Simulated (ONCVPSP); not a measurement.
# Pseudopotential generation for In (Z = 49): ONCV, PBE, non-relativistic.

```
Element                 : In
Generator               : ONCVPSP 4.0.1
Type                    : optimised norm-conserving Vanderbilt (ONCV)
Functional              : PBE
Relativity              : non-relativistic
Frozen core             : [Kr]
Valence charge          : 13
Reference configuration : 4d10 5s1 (charge +2)
Partial waves           : 5s: rc 2.30 bohr, ncon 4, nbas 8, qcut 2.9 1/bohr, 2 projectors, debl 2.2 Ha; p scattering state at 0.38 Ha: rc 2.35 bohr, ncon 4, nbas 7, qcut 3 1/bohr, 2 projectors, debl 3.9 Ha; 4d: rc 1.15 bohr, ncon 4, nbas 8, qcut 8.8 1/bohr, 1 projector
Local potential         : polynomial inside 0.95 bohr (lpopt 5, dvloc0 0 Ha)
Core correction         : Teter function fitted to the true core (icmod 2), fcfact 0.3
```

In the p channel the program set the typed energies aside and used 0.050, 3.950 Ha.

All-electron outer shells of the reference configuration (PBE, non-relativistic, ld1.x):

| shell | level (eV) | outermost node (bohr) | outermost maximum (bohr) |
| --- | --- | --- | --- |
| 4p | -93.89 | 0.42 | 0.83 |
| 4d | -37.36 | 0.40 | 0.92 |
| 5s | -22.65 | 1.06 | 2.13 |

Q: Estimate the cutoffs (Ha) at which the residual kinetic energy of the hardest occupied pseudo-wave falls to 1 and 0.1 mHa per electron.

A: 39 Ha and 111 Ha.

Q: Does the potential have ghost states?

A: Ghosts flagged at negative energy: s at -259.4 eV, p at -36.9 eV (a further GHOST(-) flag falls on a real empty level of the atom); GHOST(+) flagged for s at 81.9 eV. A true bound ghost makes a file unfit for plane-wave use.

Q: Which valence shell sets the plane-wave cutoff?

A: 4d: 39 Ha for 1 mHa per electron, against 8 Ha for 5s.

Its largest configuration-test error is -10 meV (4d10 5s0). 2 of 4 tests not solved or not reliable.

The ONCVPSP run behind this took 3.8 s on one thread (processor not recorded).
